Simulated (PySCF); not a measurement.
Caution: the highest occupied level lies above zero: the isolated polyanion is unbound against loss of an electron, or held by its Coulomb barrier alone, so the level follows the basis.

Delta-SCF ions had no search for a lower state. 

**[B5H5]2- (charge -2, multiplicity 1)**

Calculation: ωB97X-D3(BJ)/def2-SVPD // PBE0-D3(BJ)/def2-SVPD (PySCF).

```json
{
 "HOMO": "2.14 eV",
 "vertical detachment energy (Delta-SCF)": "-2.59 eV",
 "total_energy": "-127.1548 Ha",
 "cost": "very roughly 2.8 core-minutes"
}
```

Bonds (Å): B1–B3 1.685, B1–B4 1.685, B1–B5 1.685, B1–H6 1.224, B2–B3 1.685, B2–B4 1.685, B2–B5 1.685, B2–H7 1.224, B3–B4 1.823, B3–B5 1.823, B3–H8 1.233, B4–B5 1.823, B4–H9 1.233, B5–H10 1.233. Bond angles (°): B3–B1–B4 65.5, B3–B1–B5 65.5, B3–B1–H6 141.4, B4–B1–B5 65.5, B4–B1–H6 141.3, B5–B1–H6 141.3, B3–B2–B4 65.5, B3–B2–B5 65.5, B3–B2–H7 141.3, B4–B2–B5 65.5, B4–B2–H7 141.4, B5–B2–H7 141.3, B1–B3–B2 102.7, B1–B3–B4 57.3, B1–B3–B5 57.3, B1–B3–H8 128.7, B2–B3–B4 57.2, B2–B3–B5 57.2, B2–B3–H8 128.6, B4–B3–B5 60.0, B4–B3–H8 150.0, B5–B3–H8 150.0, B1–B4–B2 102.7, B1–B4–B3 57.2, B1–B4–B5 57.2, B1–B4–H9 128.6, B2–B4–B3 57.3, B2–B4–B5 57.2, B2–B4–H9 128.7, B3–B4–B5 60.0, B3–B4–H9 150.0, B5–B4–H9 150.0, B1–B5–B2 102.7, B1–B5–B3 57.2, B1–B5–B4 57.3, B1–B5–H10 128.7, B2–B5–B3 57.3, B2–B5–B4 57.2, B2–B5–H10 128.7, B3–B5–B4 60.0, B3–B5–H10 150.0, B4–B5–H10 150.0.
Charge -2, spin multiplicity 1.
